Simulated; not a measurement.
Reactions of C₃H₇FSi, SMILES `C=C(C)[SiH2]F`.

Calculated with an electronic-structure code (gas phase, PBE0-D4/def2-TZVP geometries, no zero-point term in ΔE). CBS: MP2 limit from def2 TZ/QZ plus the TZ coupled-cluster correction, frozen cores. This one scheme is used for every species. DFT in def2-TZVPP. For Ge outer-core shells are correlated without core-valence functions, which leaves a few kJ/mol of doubt a bond. Scalar relativity is left out up to krypton. One conformer a species, not always the lowest.

| reaction | MP2/CBS(def2) (kJ/mol) | HF/CBS(def2) (kJ/mol) | PBE0-D4 (kJ/mol) | CCSD(T)/CBS(def2) (kJ/mol) |
| --- | --- | --- | --- | --- |
| `C=C(C)[SiH2]F` + `CN[SiH2]F` → `CN([SiH2]F)[SiH2]F` + propene | -72 | -73 | -65 | -71 |
| `C=C(C)[SiH2]F` + `C[NH][GeH3]` → `C[N]([GeH3])[SiH2]F` + propene | -85 | -85 | -77 | -83 |
| `C=C(C)[SiH2]F` + silanol → `F[SiH2]O[SiH3]` + propene | -128 | -155 | -119 | -128 |
| `C=C(C)[SiH2]F` + H–F → `C=C(C)F` + `F[SiH3]` | 78 | 37 | 57 | 67 |
| `C=C(C)[SiH2]F` + `SS` → `F[SiH2]SS` + propene | -66 | -54 | -63 | -62 |
| `C=C(C)[SiH2]F` + `N[SiH3]` → `F[SiH2]N[SiH3]` + propene | -80 | -90 | -74 | -80 |
| `C=C(C)[SiH2]F` + `S[SiH2]Cl` → `F[SiH2]S[SiH2]Cl` + propene | -72 | -66 | -70 | -68 |
| `C=C(C)[SiH2]F` + H₂ → propene + `F[SiH3]` | -9 | -44 | -14 | -15 |

Largest T1 diagnostic: 0.012, for `F[SiH2]SS`.

Wall-clock times of runs on species here: PBE0-D4/def2-TZVP vibrational analysis (15 runs), 0.15 s to 3.2 min each. They ran on 2 to 4 threads of various AMD EPYC, Arm Neoverse and Intel Xeon processors (where recorded), plus one NVIDIA H100 GPU for 2 of the runs. Some shared hosts and GPUs; development build.
